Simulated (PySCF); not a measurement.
An unknown shows these calculated signals:

1H NMR (600 MHz, computed): δ 3.79 (d, 3H), 2.54 (m, 1H), 2.43 (m, 2H), 1.89 (m, 1H), 1.45 (m, 2H), 1.11 (d, 3H).

13C{1H} NMR (computed): δ 33.4 (CH2), 31.1 (CH), 26.0 (CH3), 10.0 (CH).

[PySCF 2.14.0 with density-fitted response routines: GIAO PBE0/pcSseg-1 shieldings; geometry: GFN2-xTB; non-relativistic; one averaged value for each set of equivalent atoms; in vacuum; a single conformation]

References, each an isolated molecule treated in the same way: 1H (σ = 31.72 ppm) and 13C (σ = 186.93 ppm) against TMS.

**Question.** Which of these does the molecule contain: a C≡C triple bond, an N-methyl group, a Si–H bond, a tert-butyl group?

**Answer.** 
- A C≡C triple bond: no.
- An N-methyl group: no.
- A Si–H bond: yes (δH 3.79 (d)).
- A tert-butyl group: no.

The data belong to `InChI=1S/C5H12Si/c1-4-2-5(6)3-4/h4-5H,2-3H2,1,6H3/t4-,5+`; they needn't prove each group on their own.

Carbon signals by region: 4 below 50 ppm.

Shifts are as computed. Against solution values, carbons near 30 ppm lie about +3 ppm off and those near 130 ppm about +5 ppm. Of 1309 compounds with measured shifts, 239 miss one by over three times the rms of a fit or turn the order of signals round; such compounds aren't used in these exercises. Multiplicities follow the n + 1 count of equivalent neighbours, as no J values were calculated; m marks all less simple cases, F and P coupling included.

Timing: the PBE0/pcSseg-1 NMR shielding run behind this (18 atoms in its input) took 49 s on one thread of Arm Neoverse N1, with a peak memory of 0.76 GiB. The host was shared with other jobs.
